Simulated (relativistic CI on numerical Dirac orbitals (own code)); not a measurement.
Inner-shell lines of Md⁹⁶⁺

Computed by Dirac-Coulomb-Breit CI, orbitals from a KLI potential per configuration, a model potential for QED, unscaled Slater integrals (own radial code, finite nucleus).

Configuration list: 1s2 2s2 2p, 1s 2s2 2p2, 1s 2s2 2p 3p, 1s2 2s 2p2, 1s 2s 2p3, 1s 2s 2p2 3p. Levels of other configurations are missing.

The table holds the strongest lines. The upper levels have an inner-shell vacancy. Auger decay, open to those above the ionisation limit, is not computed, and radiative decays to configurations outside the model are missing too. Absolute energies can be off by a few tenths of a per cent, so close lines can change order. LS names give the leading component, which can be well under half, for lower levels too. Brackets number the levels in order of energy.

```csv
λ (Å),Upper,Lower,A (s⁻¹),gA (s⁻¹)
0.104086,1s 2s 2p3 4P°_5/2 [16],1s2 2s 2p2 2D_5/2 [5],3.02e+16,1.81e+17
0.10405,1s 2s 2p3 4P°_5/2 [16],1s2 2s 2p2 4P_3/2 [4],3.46e+16,2.07e+17
0.103986,1s 2s 2p3 4D°_7/2 [21],1s2 2s 2p2 4P_5/2 [8],4.35e+16,3.48e+17
0.103975,1s 2s2 2p2 2D_5/2 [12],1s2 2s2 2p 2P°_3/2 [3],4.41e+16,2.65e+17
0.103974,1s 2s 2p3 4D°_5/2 [26],1s2 2s 2p2 2P_3/2 [10],2.71e+16,1.63e+17
0.103962,1s 2s 2p3 4P°_3/2 [27],1s2 2s 2p2 2S_1/2 [9],4.38e+16,1.75e+17
0.103961,1s 2s 2p3 6S°_5/2 [23],1s2 2s 2p2 4P_5/2 [8],3.11e+16,1.87e+17
0.103953,1s 2s2 2p2 4P_3/2 [13],1s2 2s2 2p 2P°_3/2 [3],4.23e+16,1.69e+17
0.0986467,1s 2s 2p3 2P°_3/2 [17],1s2 2s 2p2 4P_1/2 [2],5.18e+16,2.07e+17
0.0985891,1s 2s 2p3 4D°_7/2 [21],1s2 2s 2p2 2D_5/2 [5],1.80e+16,1.44e+17
0.0984653,1s 2s 2p3 2D°_3/2 [30],1s2 2s 2p2 2D_3/2 [6],6.78e+16,2.71e+17
0.0984439,1s 2s 2p3 4S°_3/2 [25],1s2 2s 2p2 4P_3/2 [4],7.10e+16,2.84e+17
0.0984407,1s 2s 2p3 4D°_5/2 [26],1s2 2s 2p2 2D_5/2 [5],5.04e+16,3.02e+17
0.0984308,1s 2s 2p3 4P°_3/2 [27],1s2 2s 2p2 2D_5/2 [5],3.94e+16,1.58e+17
0.098403,1s 2s2 2p2 2D_3/2 [15],1s2 2s2 2p 2P°_1/2 [1],4.25e+16,1.70e+17
0.0983145,1s 2s 2p3 4P°_5/2 [34],1s2 2s 2p2 4P_5/2 [8],4.95e+16,2.97e+17
0.0983086,1s 2s 2p3 2D°_5/2 [31],1s2 2s 2p2 2D_3/2 [6],2.50e+16,1.50e+17
0.0983002,1s 2s2 2p2 2P_3/2 [22],1s2 2s2 2p 2P°_3/2 [3],1.04e+17,4.16e+17
0.0982159,1s 2s 2p3 2P°_3/2 [35],1s2 2s 2p2 4P_5/2 [8],7.57e+16,3.03e+17
0.0981278,1s 2s 2p3 2P°_3/2 [37],1s2 2s 2p2 2P_3/2 [10],5.12e+16,2.05e+17
```

The run behind this took 0.68 s of wall time on one thread (processor not recorded).
